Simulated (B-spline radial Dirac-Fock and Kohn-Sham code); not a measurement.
**Binding energies of Sr²⁺**

System: strontium as Sr²⁺, [Ar] 3d10 4s2 4p6, inside a Watson sphere of charge -2 and radius 3 Å (a model of the Madelung potential; inside it an electron's potential energy is raised by 9.6 eV); nuclear rms radius 4.224 fm (A = 88).

The run's input, task.json:

```json
{"items": [{
  "Z": 38,
  "q": 2,
  "cfg": [[1, 0, 2], [2, 0, 2], [2, 1, 6], [3, 0, 2], [3, 1, 6], [3, 2, 10], [4, 0, 2], [4, 1, 6]],
  "A": 88,
  "rrms": 4.224,
  "watson": [-2, 3.0],
  "do": ["binding"]
}]}
```

Run with: `python xray_run.py task.json out`

Model: Dirac-Fock ΔSCF + Breit + QED. Program: a radial atomic solver. No correlation. Energies are counted from the vacuum level.

All terms are in eV, carry their sign (relaxation lowers the binding energy) and add up to the binding energy; ⟨r⟩ is the mean radius of the orbital in the initial state.

```csv
subshell,−ε (Koopmans),relaxation,Breit,QED,binding energy,⟨r⟩ (bohr)
K,16211.8,-53.80,-26.27,-12.95,16118.8,0.039
L1,2266.5,-26.52,-2.08,-1.46,2236.4,0.172
L2,2055.1,-29.18,-3.61,0.16,2022.5,0.148
L3,1986.1,-28.59,-2.37,0.01,1955.2,0.152
M1,383.8,-8.02,-0.22,-0.25,375.3,0.489
M2,305.4,-8.13,-0.43,0.03,296.9,0.489
M3,294.4,-7.89,-0.23,0.01,286.3,0.499
M4,157.1,-8.51,-0.05,0.03,148.6,0.494
M5,155.2,-8.41,0.03,0.02,146.8,0.498
N1,56.65,-0.98,-0.02,-0.03,?,1.366
N2,34.31,-0.86,-0.03,0.01,33.42,1.535
N3,33.04,-0.82,-0.01,0.00,32.21,1.565
```

Q: Which binding energy belongs in the row of N1?

A: 55.62 eV, the sum of the terms in that row (to rounding).

For the deepest level, K (1s), the Breit terms make up -0.163 % of the binding energy, QED -0.080 % and orbital relaxation -0.334 %.

Values without a named source are computed, but for edge energies of neutral atoms, which are taken from tables.
